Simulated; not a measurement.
**Match the barriers**

Saddle point of CH₇FOSi, singlet (CH₅FOSi ([CH3][O][SiH2][F]) + H₂ → CH₆OSi ([CH3][O][SiH3]) + HF; bonds formed: Si1–H8, F2–H7; bonds broken: Si1–F2, H7–H8), PBE0-D4/def2-TZVP structure:

```
11
angstrom
Si -0.6304 0.8891 0.1370
F 1.3396 0.7898 0.3924
O -0.6454 -0.6059 -0.4967
C 0.2054 -1.6895 -0.1860
H -1.8379 1.4363 -0.5332
H -0.7722 1.0737 1.5951
H 0.9214 1.7821 -0.1148
H 0.1548 2.2744 -0.4641
H -0.1434 -2.5544 -0.7521
H 0.1698 -1.9282 0.8813
H 1.2382 -1.4673 -0.4589
```

Basis: def2-TZVPP, with def2-QZVPP for the basis limit; cores frozen in the correlated methods. Extrapolation: Hartree–Fock as exp(−7.88 √X), correlation as X^−2.97. Four methods, as single points on the PBE0-D4 structures, gave these electronic barriers from the start structure: 176.7, 231.9, 256.5, 324.0 kJ/mol.

Task: The methods were, in alphabetical order, HF, MP2, r2SCAN-D4, SPW92. Which gave which? (A judgement: the text doesn't fix the answer.)

Result: By the calculation: SPW92 176.7; r2SCAN-D4 231.9; MP2 256.5; HF 324.0 kJ/mol. For comparison, CCSD(T) at an estimated basis limit (MP2 extrapolated from triple and quadruple zeta, plus CCSD(T) − MP2 in triple zeta) gives 257.3 kJ/mol.

No T1 diagnostic of these runs exceeds 0.013.

Labels in which every atom is bracketed show which atoms are joined, not bond orders.

For scale, one of the runs: CCSD(T)/def2-TZVPP, 233 basis functions, launched by `dft run in.yaml --threads 4 --pin off --events-out ev --progress --plain --max-ram 9574MiB`. The run took 92 s on 4 CPU threads of an Arm Neoverse V1 (shared host), with 4.2 GiB of host memory at its peak.
